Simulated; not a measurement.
The numbers below are computed, except where a source is named.
All-electron atom: neutral flerovium in [Rn] 5f14 6d10 7s1 7p3 (a chosen configuration; the ground configuration is not known). Level of theory: Dirac Kohn-Sham, SOGGA, spin-unpolarised, spherical densities, point nucleus; open shells fill j = l - 1/2 first (a radial shooting solver on a logarithmic mesh with Libxc functionals).

Spin-orbit splittings of the eigenvalues, e(l+1/2) - e(l-1/2), with zeta = 2 splitting/(2l+1) and mean radii in bohr:

2p: occ. 6; splitting (eV) 12100; zeta (eV) 8067; <r> j=l-1/2 0.02983; <r> j=l+1/2 0.04370
3p: occ. 6; splitting (eV) 2938; zeta (eV) 1959; <r> j=l-1/2 0.09508; <r> j=l+1/2 0.1198
3d: occ. 10; splitting (eV) 485.3; zeta (eV) 194.1; <r> j=l-1/2 0.1020; <r> j=l+1/2 0.1086
4p: occ. 6; splitting (eV) 842.2; zeta (eV) 561.5; <r> j=l-1/2 0.2167; <r> j=l+1/2 0.2617
4d: occ. 10; splitting (eV) 131.9; zeta (eV) 52.75; <r> j=l-1/2 0.2528; <r> j=l+1/2 0.2645
4f: occ. 14; splitting (eV) 39.02; zeta (eV) 11.15; <r> j=l-1/2 0.2435; <r> j=l+1/2 0.2489
5p: occ. 6; splitting (eV) 244.5; zeta (eV) 163.0; <r> j=l-1/2 0.4430; <r> j=l+1/2 0.5304
5d: occ. 10; splitting (eV) 33.80; zeta (eV) 13.52; <r> j=l-1/2 0.5586; <r> j=l+1/2 0.5840
5f: occ. 14; splitting (eV) 7.362; zeta (eV) 2.103; <r> j=l-1/2 0.6671; <r> j=l+1/2 0.6829
6p: occ. 6; splitting (eV) 53.15; zeta (eV) 35.43; <r> j=l-1/2 0.9385; <r> j=l+1/2 1.167
6d: occ. 10; splitting (eV) 4.342; zeta (eV) 1.737; <r> j=l-1/2 1.485; <r> j=l+1/2 1.598
7p: occ. 3; splitting (eV) 4.289; zeta (eV) 2.859; <r> j=l-1/2 2.671; <r> j=l+1/2 3.945

The calculation behind this took 0.27 s of wall time on one thread (processor not recorded).
